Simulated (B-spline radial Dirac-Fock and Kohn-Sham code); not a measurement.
# M3 emission of Rf⁷⁺

System: rutherfordium as Rf⁷⁺, configuration [Rn] 5f11 (tabulated as the ground configuration, which this calculation does not bear out).

The computed values come from a radial B-spline solver: independent-particle radiative and Coulomb Auger rates from relativistic LDA hole-state orbitals, with Dirac-Fock energies.

```
      line  multipole  energy (eV)  width (meV)  share (%)
     M3-M4         E1        702.8        0.208     0.0707
     M3-M5         E1       1015.4         6.13       2.09
     M3-N1         E1       3762.3         47.9       16.3
     M3-N2         E2       3979.1        0.186     0.0634
     M3-N3         E2       4452.5        0.162     0.0553
     M3-N4         E1       4789.7         21.1       7.18
Mγ (M3-N5)         E1       4871.7          152       51.9
     M3-N6         E2            –        0.498      0.170
     M3-N7         E2            –         2.97       1.01
     M3-O1         E1       5487.3         13.1       4.46
     M3-O2         E2       5580.8       0.0471     0.0160
     M3-O3         E2       5706.4       0.0509     0.0174
     M3-O4         E1       5845.3         5.37       1.83
     M3-O5         E1       5864.2         40.1       13.6
     M3-P1         E1       5964.5         3.04       1.04
     M3-O7         E2       6025.4        0.269     0.0916
```

The listed lines hold 100.0 % of the radiative rate. A dash stands for an energy that rests on an unreliable hole state. The radiative width is 0.294 eV in the length form and 0.293 eV in the velocity form; the two differ because the transition energies are not eigenvalue differences of the potential that gave the orbitals.
